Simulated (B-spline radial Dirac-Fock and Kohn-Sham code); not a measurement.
Ra⁵⁺: non-radiative channels of the 2p1/2 vacancy

System: the Ra⁵⁺ ion in the configuration [Xe] 4f14 5d10 6s2 6p3.

The run's input, task.json:

```json
{"items": [{
  "Z": 88,
  "q": 5,
  "cfg": [[1, 0, 2], [2, 0, 2], [2, 1, 6], [3, 0, 2], [3, 1, 6], [3, 2, 10], [4, 0, 2], [4, 1, 6], [4, 2, 10], [4, 3, 14], [5, 0, 2], [5, 1, 6], [5, 2, 10], [6, 0, 2], [6, 1, 3]],
  "A": 226,
  "rrms": 5.7211,
  "do": ["binding", "quiet", "decay"],
  "holes": ["K", "L1", "L2", "L3", "M1", "M2", "M3", "M4", "M5", "N1", "N2", "N3", "N4", "N5", "N6", "N7"]
}]}
```

Launch: `python xray_run.py task.json out`

The computed values come from a radial finite-basis atomic code: a relativistic independent-particle model: LDA orbitals of the hole state, radiative multipoles to third order, Auger rates from the Coulomb interaction with a continuum orbital, Dirac-Fock energies. Kinetic energies are configuration averages from the vacuum level; the two-hole energies are estimated from single-hole states.

| transition | kinetic energy (eV) | width (meV) | share (%) |
| --- | --- | --- | --- |
| L2-L3N2 | 1856.7 | 235 | 6.0 |
| L2-L3N3 | 2041.9 | 55.6 | 1.4 |
| L2-L3N4 | 2284.0 | 274 | 7.1 |
| L2-L3N5 | 2319.9 | 69.9 | 1.8 |
| L2-L3O2 | – | 48.9 | 1.3 |
| L2-L3O4 | 2882.6 | 47.4 | 1.2 |
| L2-M1M2 | 9023.5 | 129 | 3.3 |
| L2-M2M2 | 9345.5 | 126 | 3.2 |
| L2-M2M3 | 10054.8 | 329 | 8.5 |
| L2-M2M4 | 10596.4 | 154 | 4.0 |
| L2-M2M5 | 10729.7 | 233 | 6.0 |
| L2-M3M4 | 11291.1 | 188 | 4.8 |
| L2-M4M4 | 11822.4 | 141 | 3.6 |
| L2-M4M5 | 11964.8 | 575 | 14.8 |
| L2-M2N2 | 12820.2 | 53.2 | 1.4 |
| L2-M2N3 | 13000.4 | 80.9 | 2.1 |
| L2-M2N4 | 13243.7 | 36.2 | 0.9 |
| L2-M2N5 | 13277.6 | 54.7 | 1.4 |
| L2-M3N2 | 13516.3 | 55.0 | 1.4 |
| L2-M3N4 | 13942.2 | 36.9 | 0.9 |
| L2-M4N3 | 14239.7 | 43.3 | 1.1 |
| L2-M4N4 | 14484.0 | 54.7 | 1.4 |
| L2-M4N5 | 14516.6 | 123 | 3.2 |
| L2-M5N4 | 14625.1 | 90.7 | 2.3 |

A dash stands for an energy that rests on an unreliable hole state.

The listed channels hold 83 % of the non-radiative rate. Summed by principal shells, of 3.89 eV in all: LMM 50.4 %, LMN 21.2 %, LLN 17.7 %, LMO 3.9 %, LLO 3.3 %, LNN 2.1 %.
